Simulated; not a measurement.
Calculated with an electronic-structure code (gas phase, PBE0-D4/def2-TZVP geometries, no zero-point term in ΔE). CBS: MP2 limit from def2 TZ/QZ plus the TZ coupled-cluster correction, frozen cores. This one scheme is used for every species. Functionals use def2-TZVPP. For Ge outer-core shells are correlated without core-valence functions, which leaves a few kJ/mol of doubt a bond. Scalar relativity is left out up to krypton. Each species was taken in one conformer, which may not be the lowest.

Reaction (cleavage of the Ge–B bond): `[CH3][GeH]([OH])[BH]O` + NH₃ → `[CH3][GeH]([NH2])[OH]` + `BO`

| level | ΔE (eV) |
| --- | --- |
| r2SCAN-D4 | -0.36 |
| ωB97X-V | -0.41 |
| HF/def2-QZVPP | -0.60 |
| MP2/CBS(def2) | -0.45 |

What does CCSD(T)/CBS give? (Best estimate.)

The calculation gave: -0.39 eV. The listed levels differ from it by 0.03, -0.02, -0.21, -0.06 eV.

Largest T1 diagnostic among the species: 0.014.

From PBE to PBE0 (25 % exact exchange), in def2-TZVPP and without D4, ΔE moves by −0.06 eV. In def2-TZVPP, CCSD(T) changes the Hartree–Fock value by +0.17 eV (the triples alone add +0.02 eV) and MP2 changes it by +0.12 eV.

CCSD(T)/CBS has its own doubt, a few kJ/mol and more with outer-core shells, so smaller differences from it don't rank the levels.

Wall times of runs on species here (4 to 12 atoms): PBE0-D4/def2-TZVPP single point (4 runs), 0.46 to 3.5 s each; CCSD(T)/def2-TZVPP single point (4 runs), 1.6 s to 5.4 min each. They ran on 2 to 4 threads of various AMD EPYC, Arm Neoverse and Intel Xeon processors (where recorded). Some hosts were shared with other jobs. The program was a development build.
